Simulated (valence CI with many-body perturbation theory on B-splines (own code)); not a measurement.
Results of a calculation; reference values are marked as such.
Bh²⁶⁺: magnetic and hyperfine properties of the levels

Method: valence CI with perturbative core correlation (CI+MBPT): three valence electrons over a frozen Dirac-Fock core [Xe] 4f14 5d10, radial functions for each j: 8 s, 8 p, 9 d, 9 f, 6 g, 3 h, 2 i, with the one-electron correlation potential Σ1 (screened to all orders), the two-electron term Σ2, the three-electron term Σ3, Breit, model QED; selected single and double excitations, second order for the rest (own B-spline code, finite nucleus).

No measured spectrum was set against this ion. As an estimate, large intervals hold to a few tenths of a per cent, small ones and those within an open d or f shell to about a per cent. Core correlation moves these levels by up to 8100 cm⁻¹, and in measured spectra 5 to 20 % of such shifts remained as error; rates that hang on mixing are uncertain with them. The start configuration was taken from a lighter ion of the sequence.

A/g_I is the dipole constant over the nuclear g factor μ/I (μ in nuclear magnetons, uniformly magnetised nucleus), B/Q the quadrupole constant per barn. Both hold the static response of the core; the bare values leave it out. Large factors of s and p1/2 electrons are usually good to 5 to 10 %; those of open d and f shells near neutrality can be off by tens of per cent, and small factors of p3/2, d and f electrons come from cancelling terms and can be off by a factor of two or in sign, in half-filled shells by more. B is blank for J = 1/2, where it vanishes, and for nearly pure S terms. Energies count from the lowest level.

Levels are named by their leading jj configuration (3d3/2^4 stands for four electrons in 3d with j = 3/2), which in mixed levels can hold well under half, so a name can repeat and another be missing. Letters in brackets count levels of one name in rising energy.

| Level | E (eV) | g | A/g_I (MHz) | A/g_I bare | B/Q (MHz/b) | B/Q bare |
| --- | --- | --- | --- | --- | --- | --- |
| (5f5/2^2 6s) J=7/2 | 0.000 | 0.700 | -142000 | -135000 | 5070 | 3920 |
| (5f5/2^3) J=9/2 | 0.520 | 0.802 | 5050 | 4430 | 830 | 686 |
| (5f5/2^2 6s) J=9/2 | 1.053 | 0.984 | 139000 | 132000 | 5180 | 4010 |
| (5f5/2^2 6s) J=3/2 | 1.793 | 0.500 | -259000 | -246000 | -2050 | -1550 |
| (5f5/2 6s^2) J=5/2 | 2.468 | 0.851 | 3610 | 3950 | 5980 | 4710 |
| (5f5/2^2 6s) J=5/2 | 2.597 | 1.053 | 247000 | 234000 | -2990 | -2280 |
| (5f5/2^3) J=3/2 | 3.410 | 0.779 | 5100 | 4300 | -441 | -374 |
| (5f5/2^3) J=5/2 | 5.576 | 0.786 | 5130 | 4380 | 1290 | 1000 |
| (5f5/2^2 5f7/2) J=11/2 [a] | 5.703 | 0.977 | 3060 | 3390 | 2020 | 1400 |
| (5f5/2 5f7/2 6s) J=11/2 [a] | 6.131 | 1.125 | 112000 | 107000 | 6620 | 4770 |
| (5f5/2 5f7/2 6s) J=9/2 [a] | 6.527 | 1.056 | -7120 | -5910 | 4040 | 2810 |
| (5f5/2 5f7/2 6s) J=7/2 [a] | 6.764 | 1.175 | 89600 | 85900 | -713 | -744 |
| (5f5/2^2 6s) J=1/2 | 6.961 | 2.327 | 1230000 | 1170000 |  |  |
| (5f5/2^2 5f7/2) J=9/2 [a] | 7.399 | 1.003 | 2810 | 3450 | -1910 | -1480 |
| (5f5/2 5f7/2 6s) J=9/2 [b] | 7.699 | 1.064 | 50800 | 48900 | 3240 | 2370 |
| (5f5/2 5f7/2 6s) J=5/2 [a] | 7.860 | 1.017 | -115000 | -109000 | -1200 | -1060 |
| (5f5/2 5f7/2 6s) J=7/2 [b] | 8.239 | 0.986 | -49100 | -46000 | 18.7 | -27.6 |
| (5f5/2^2 5f7/2) J=13/2 | 8.246 | 1.026 | 2540 | 3290 | 5570 | 3920 |
| (5f5/2^2 5f7/2) J=5/2 [a] | 8.343 | 0.979 | 3020 | 3230 | -3870 | -2900 |
| (5f5/2^2 5f7/2) J=3/2 [a] | 8.378 | 1.322 | -833 | 1580 | -1810 | -1480 |
| (5f5/2^2 5f7/2) J=7/2 [a] | 8.504 | 1.088 | 2230 | 2980 | 1130 | 704 |
| (5f5/2^2 5f7/2) J=7/2 [b] | 8.706 | 1.041 | 2660 | 3280 | 1230 | 884 |
| (5f5/2 5f7/2 6s) J=13/2 | 9.148 | 1.169 | 104000 | 99400 | 10600 | 7610 |
| (5f5/2^2 5f7/2) J=15/2 | 9.794 | 1.049 | 2270 | 3240 | 9720 | 6820 |
| (5f5/2 5f7/2 6s) J=3/2 [a] | 9.904 | 1.364 | 14000 | 14600 | 2590 | 1790 |
| (5f5/2 5f7/2 6s) J=5/2 [b] | 9.909 | 1.272 | 217000 | 206000 | -3410 | -2630 |
| (5f5/2^2 5f7/2) J=7/2 [c] | 9.952 | 1.079 | 2030 | 2740 | 3310 | 2290 |
| (5f5/2 5f7/2 6s) J=11/2 [b] | 10.306 | 0.983 | -91600 | -86100 | 11800 | 8670 |
| (5f5/2^2 5f7/2) J=1/2 | 10.789 | 0.260 | 11400 | 9210 |  |  |
| (5f5/2^2 5f7/2) J=3/2 [b] | 10.814 | 1.061 | 2210 | 3290 | 1210 | 1020 |
| (5f5/2^2 5f7/2) J=5/2 [b] | 10.820 | 1.127 | 1460 | 2870 | 3850 | 2890 |
| (5f5/2^2 5f7/2) J=11/2 [b] | 10.945 | 1.054 | 2180 | 3010 | 3820 | 2490 |
| (5f5/2 5f7/2 6s) J=3/2 [b] | 11.179 | 1.264 | 153000 | 146000 | -2200 | -1630 |
| (5f5/2^2 5f7/2) J=9/2 [b] | 11.671 | 1.110 | 1570 | 2710 | 3760 | 2520 |
| (5f5/2 5f7/2 6s) J=1/2 | 12.357 | 1.059 | -349000 | -332000 |  |  |
| (5f5/2 5f7/2^2) J=13/2 [a] | 12.423 | 1.027 | 2500 | 2920 | 5100 | 3700 |
| (5f7/2^2 6s) J=9/2 | 13.324 | 1.210 | 148000 | 141000 | -322 | -187 |
| (5f7/2^2 6s) J=13/2 | 13.548 | 1.134 | 104000 | 99100 | 11700 | 8600 |
| (5f5/2 5f7/2^2) J=9/2 [a] | 13.821 | 1.074 | 2000 | 2960 | -2790 | -1990 |
| (5f5/2 5f7/2^2) J=7/2 [a] | 14.165 | 1.066 | 2040 | 2640 | -3670 | -2690 |

Time and hardware: the calculation behind this took 3.4 min of wall time on one thread of Intel Xeon Platinum 8375C (Ice Lake). The host was shared with other jobs, which can slow a run.
